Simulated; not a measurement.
The numbers below are computed, except where a source is named.
Q: Ionisation of the californium ion Cf60+, [Kr] 4d2, to Cf61+, [Kr] 4d1, under several functionals. Dirac Kohn-Sham, spin-unpolarised, spherical densities, point nucleus; open shells fill j = l - 1/2 first; a radial shooting solver on a logarithmic mesh with Libxc functionals. Known Delta-SCF values: exchange-only PBE 3917.9 eV; RPBE 3919.9 eV. What does PBEsol give, and what is its highest occupied eigenvalue?

A: 3919.9 eV by Delta-SCF; the 4d3/2 eigenvalue is -3877.6 eV. NIST: 3915 eV (theoretical).

Beside tabulated values, note that spin-unpolarised runs miss the spin-polarisation part of the exchange energy of open shells.

Timing: 16 timed runs behind this took 0.16 to 0.19 s of wall time each (median 0.18 s), on one thread (processor not recorded).
